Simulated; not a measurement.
Reactions of `O[Si](O)(O)F`.

Program: an electronic-structure code. Geometries: PBE0-D4/def2-TZVP. ΔE: electronic, gas phase. CCSD(T)/CBS is the MP2 limit (def2-TZVPP, def2-QZVPP) plus CCSD(T) − MP2 in def2-TZVPP, frozen cores. This one scheme is used for every species, atoms too. No spin–orbit coupling; open shells (•) take unrestricted orbitals. Spin–orbit coupling would lower the free atoms: a little for F. Each species was taken in one conformer, which may not be the lowest.

(1) Order these by ΔE at CCSD(T)/CBS, lowest first. (Best estimate.)
A. `O[Si](O)(O)F` + H–F → `O[Si](O)(F)F` + H₂O
B. `O[Si](O)(O)F` + H₂ → `O[SiH](O)F` + H₂O
C. `O[Si](O)(O)F` + `C=C` → `C=C[Si](O)(O)O` + H–F
D. `O[Si](O)(O)F` + `O[SiH2]S` → `O[SiH2]S[Si](O)(O)O` + H–F
E. `O[Si](O)(O)F` → `[OH]`• + `O[Si](O)F`•
F. `O[Si](O)(O)F` + `CCO` → `CCO[Si](O)(O)O` + H–F
G. `O[Si](O)(O)F` → `OO` + `O[Si]F`
H. `O[Si](O)(O)F` → F• + `O[Si](O)O`•

Largest T1 diagnostic: 0.015, for `O[Si]F`.

Answers

(1) A (-0.40 eV), F (+0.36 eV), D (+0.84 eV), B (+0.97 eV), C (+1.55 eV), E (+6.21 eV), H (+7.33 eV), G (+7.46 eV).

Wall times of runs on species here: PBE0-D4/def2-TZVP vibrational analysis (15 runs), 0.15 s to 3.7 min each. They ran on 2 to 4 threads of various AMD EPYC and Arm Neoverse processors (where recorded). Some shared hosts; development build.
